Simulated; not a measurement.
`O[BH][AlH2]` + `CCO` → `CC[O][AlH2]` + `BO` at 500 K and 1 bar (cleavage of the Al–B bond).

Computed with an electronic-structure code on PBE0-D4/def2-TZVP structures; ΔE is electronic, products minus reactants. CBS: MP2 limit from def2 TZ/QZ plus the TZ coupled-cluster correction, frozen cores. This one scheme is used for every species. Each species was taken in one conformer, which may not be the lowest.

| species | CCSD(T)/CBS energy (Eh) | H − E (kJ/mol) | S (J/(mol·K)) |
| --- | --- | --- | --- |
| `O[BH][AlH2]` | -344.38728 | 139.8 | 342.5 |
| `CCO` | -154.88256 | 240.4 | 310.3 |
| `CC[O][AlH2]` | -397.53493 | 262.8 | 387.8 |
| `BO` | -101.80414 | 113.6 | 256.0 |

H − E and S are ideal-gas, rigid-rotor, harmonic terms from PBE0-D4/def2-TZVP, for one conformer and one mirror image of each species. 1 Eh = 2625.50 kJ/mol, R = 8.31446 J/(mol·K).

Question: By hand: ΔE, ΔH, ΔS and ΔG.

Answer: ΔE = (-397.53493) + (-101.80414) − (-344.38728) − (-154.88256) = -0.06923 Eh = -181.8 kJ/mol. Δ(H − E) = 262.8 + 113.6 − 139.8 − 240.4 = -3.8, so ΔH = -185.6 kJ/mol. ΔS = 387.8 + 256.0 − 342.5 − 310.3 = -9.0 J/(mol·K). ΔG = -185.6 − 500 × (-9.0)/1000 = -181.1 kJ/mol.

Question: By hand: the equilibrium constant, and the temperature at which ΔG would vanish if ΔH and ΔS stayed fixed.

Answer: log₁₀ K = −ΔG/(RT ln 10) = 18.9. ΔG = 0 at ΔH/ΔS = 20622 K, far beyond where these terms or the molecules hold.

The number of gas molecules stays the same, so ΔS is small and ΔH decides. A doubt of 5 kJ/mol in ΔE shifts log₁₀ K by 0.5 here. Other conformers and mirror images would add mixing entropy, several J/(mol·K) or more a flexible species. Modes under 60 cm⁻¹, often nearly free rotors, make the harmonic entropy too high. These are equilibria of isolated gas molecules and say nothing of rates. Largest T1 diagnostic: 0.014 (customary marks: 0.02 for closed shells, 0.045 for open ones).

Wall-clock times of runs on species here (5 to 11 atoms): PBE0-D4/def2-TZVP relaxation (4 runs), 3.9 to 45 s each; PBE0-D4/def2-TZVP vibrational analysis (4 runs), 13 s to 3.3 min each. They ran on 2 threads of AMD EPYC 9R45 (where recorded). Some hosts were shared with other jobs. The program was a development build.
